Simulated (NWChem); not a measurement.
```json
[
 {"": "A", "SMILES": "[SiH3][O][Zn][I]", "formula": "ZnSiH3OI", "geometry optimised at": "PBE0/def2-SVP"},
 {"": "B", "SMILES": "CBN=C=O", "formula": "C2H4BNO", "geometry optimised at": "B3LYP/6-31G* (spherical d)"},
 {"": "C", "SMILES": "FC1(F)OC=CO1", "formula": "C3H2F2O2", "geometry optimised at": "PBE0/def2-SVP"},
 {"": "D", "SMILES": "C[Te][GeH3]", "formula": "CH6GeTe", "geometry optimised at": "PBE-D3(BJ)/def2-SVP"}
]
```

Task: Rank by dipole moment, lowest first, as NWChem gives it at B97-D/def2-SVP; def2 core potentials past Kr. Flexible species stand in one conformer each, which need not be the lowest.

Result: A (0.58 D), D (1.01 D), B (1.64 D), C (2.81 D)
